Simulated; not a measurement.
**Calibrating PBE-D4/def2-TZVPP on molecular compounds of Zr**

The vertical ionisation energy (cation less neutral) in eV of 8 molecular compounds of Zr: x at PBE-D4/def2-TZVPP, y at CCSD(T)/def2-TZVPP. Shapes, held fixed at every level: PBE0-D4/def2-TZVP. Flexible molecules stand in one conformer, not always the lowest. Programs: an electronic-structure code.

```
                                    molecule  x (eV)  y (eV)
CH6O3SeZr (SMILES C[Se][Zr]([OH])([OH])[OH])    7.96    8.08
                                    Zr(NH2)4    7.97    8.94
C2H6F2INZr (SMILES C[N](C)[Zr]([F])([F])[I])    8.49    9.05
                               Zr(CH3)(OH)I2    8.92    9.63
CH5ClFNOZr (SMILES C[NH][Zr]([OH])([F])[Cl])    8.92    9.30
C6H4OZr (SMILES C#[C][Zr]([OH])([C]#C)[C]#C)    9.16   10.34
                                   Zr(SH)3Cl    9.26       ?
  CH3BrF2OZr (SMILES C[O][Zr]([F])([F])[Br])   10.18   10.90
```

Q: Fit y = c + s·x to the known rows and predict y for Zr(SH)3Cl.

A: 
1. Means of the 7 rows: x = 8.8000, y = 9.463.
2. Σ(Δx)² = 3.5534, Σ(Δx·Δy) = 4.0231, so the slope is 4.0231/3.5534 = 1.1322.
3. Intercept: 9.463 − (1.1322) × 8.8000 = -0.500. The largest residual of the fit is 0.47.
4. Zr(SH)3Cl: -0.500 + 1.1322 × 9.26 = 9.98 eV.

CCSD(T)/def2-TZVPP gives 10.04 eV, so the prediction is off by -0.06 eV, within the largest residual. Uncorrected, PBE-D4/def2-TZVPP misses Zr(SH)3Cl by -0.78 eV, and the other rows by 0.66 on average. The line removes about 90 % of this miss, partly by chance. Left out in turn, the other rows are missed by 0.39 eV on average. Cations run unrestricted. For atoms past krypton def2 sets carry core potentials with scalar relativity. Relativity is left out for Br, Se. Outer-core shells of Br, I, Se, Zr are correlated, in sets that cover them unevenly.

Wall time of the runs with 8 to 13 atoms in the input: PBE-D4/def2-TZVPP single point (8 runs), 2.6 to 12 s each on 2 threads, plus one NVIDIA H100 GPU for 6 of the runs; CCSD(T)/def2-TZVPP single point (8 runs), 6 to 50 s each on one NVIDIA H100 GPU, with 2 threads. They ran on 2 threads of AMD EPYC 7R13 (where recorded), plus one NVIDIA H100 GPU for 14 of the runs. The times give a sense of scale, and aren't a controlled comparison. Some hosts and some GPUs were shared, so the times are rough. The program was a development build.
